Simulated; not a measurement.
Input (PBE/def2-TZVPD):

Input:
```yaml
crystal:
  periodic: [false, false, false]
  atoms:
    - {symbol: Zn, position_ang: [-0.11419047, 0.63406690, 0.80276160]}
    - {symbol: I, position_ang: [-0.16328001, 1.65911186, -1.70722325]}
    - {symbol: I, position_ang: [0.22791613, -2.01801765, 1.25282989]}
basis:
  gaussian:
    orbitals: def2-TZVPD
hamiltonian:
  xc: {name: PBE}
total_charge: -1
magnetization: {spin_polarized: true, initial_magnetization: 1}
output: {forces: true}
```

Output:

```
Functional definition: PBE
integrals: 0.11 GiB planned
1292 factors; their error is unknown
mean field: 0.78 GiB planned
mean field evaluation 1: about -64616.1643 eV, gradient 3.7e1 eV
mean field evaluation 2: about -64607.1033 eV, gradient 8.7e1 eV
mean field evaluation 4: about -64618.6317 eV, gradient 3.3e0 eV
mean field evaluation 8: about -64618.6372 eV, gradient 9.1e-2 eV
mean field evaluation 16: about -64618.6372 eV, gradient 1.7e-5 eV
mean field -64618.63720537 eV, -2374.6911172119 hartree, gradient 1.6e-5 eV, S^2 0.752170; 0 other end points of the search recorded, 0 dependent functions left out
the calculation of the forces begins
reference -64618.63726346 eV, -2374.6911193466 hartree; 41, 40 occupied and 128, 129 virtual orbitals, 1292 factors
Total energy: -64618.63726346 eV, -2374.6911193466 hartree
Atom 0 at    -0.114190     0.634067     0.802762 Å, force     0.012929    -0.071793    -0.090894 eV/Å
Atom 1 at    -0.163280     1.659112    -1.707223 Å, force    -0.001029    -0.015201     0.086580 eV/Å
Atom 2 at     0.227916    -2.018018     1.252830 Å, force    -0.011901     0.086995     0.004314 eV/Å
Dipole moment:    -0.008068     0.044797     0.056716 e Å
```

The spin state was set by rule; other spins were not relaxed.
